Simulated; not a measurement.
Reactions of AlH$_{7}$OSi$_{2}$ (`[AlH2][SiH2]O[SiH3]`).

Calculated with an electronic-structure code (gas phase, PBE0-D4/def2-TZVP geometries, no zero-point term in ΔE). CBS: MP2 limit from def2 TZ/QZ plus the TZ coupled-cluster correction, frozen cores. This one scheme is used for every species, atoms too. DFT in def2-TZVPP. No spin–orbit coupling; open shells (•) take unrestricted orbitals. Spin–orbit coupling would lower the free atoms: a little for Al, O, Si. def2 core potentials past Kr. For Sn, Te outer-core shells are correlated without core-valence functions, so the limit isn't a true one: a few kJ/mol of doubt a bond, and 10 to 20 or more in all where bonds break to atoms. One conformer a species, not always the lowest. Close contacts that the SMILES don't draw, and that count in the energies: Al···Te 2.86 Å in `O=C[Te][SiH2][AlH2]`.

| reaction | ωB97M-V (eV) | MP2/CBS(def2) (eV) |
| --- | --- | --- |
| `[AlH2][SiH2]O[SiH3]` + HCl → `[AlH2][SiH2]Cl` + `O[SiH3]` | 0.00 | -0.01 |
| `[AlH2][SiH2]O[SiH3]` → Al• + 7 H• + O• + 2 Si• | 34.46 | 34.60 |
| `[AlH2][SiH2]O[SiH3]` + `[OH][SnH2][Cl]` → `[SiH3][O][SnH2][Cl]` + `O[SiH2][AlH2]` | 0.01 | -0.01 |
| `[AlH2][SiH2]O[SiH3]` + `OC(F)[SiH3]` → `FC([SiH3])O[SiH3]` + `O[SiH2][AlH2]` | 0.21 | 0.21 |
| `[AlH2][SiH2]O[SiH3]` + `CCCS` → `CCC[S][AlH2]` + `[SiH3]O[SiH3]` | -1.35 | -1.45 |
| `[AlH2][SiH2]O[SiH3]` + `N[SiH2][SiH3]` → `[AlH2][NH][SiH2][SiH3]` + `[SiH3]O[SiH3]` | -1.29 | -1.36 |
| `[AlH2][SiH2]O[SiH3]` + `O=C[TeH]` → `O=C[Te][SiH2][AlH2]` + `O[SiH3]` | 0.05 | -0.13 |
| `[AlH2][SiH2]O[SiH3]` + CH₃NH₂ → `CN[SiH3]` + `O[SiH2][AlH2]` | 0.59 | 0.60 |

(1) Give the CCSD(T)/CBS values in the same order. (Estimate.)

Largest T1 diagnostic: 0.018, for Al•.

Results:

(1) Computed: 0.03, 34.63, -0.01, 0.22, -1.33, -1.26, -0.02, 0.61 eV.

Wall times of runs on species here (2 to 14 atoms): PBE0-D4/def2-TZVPP single point (18 runs), 0.2 to 7.5 s each; wB97M-V/def2-TZVPP single point (18 runs), 0.8 to 19 s each; PBE0-D4/def2-TZVP relaxation (18 runs), 0.65 to 63 s each; PBE0-D4/def2-TZVP vibrational analysis (12 runs), 1.5 s to 3.6 min each. They ran on 2 to 4 threads of various Arm Neoverse and Intel Xeon processors (where recorded). Some hosts were shared with other jobs. The program was a development build.
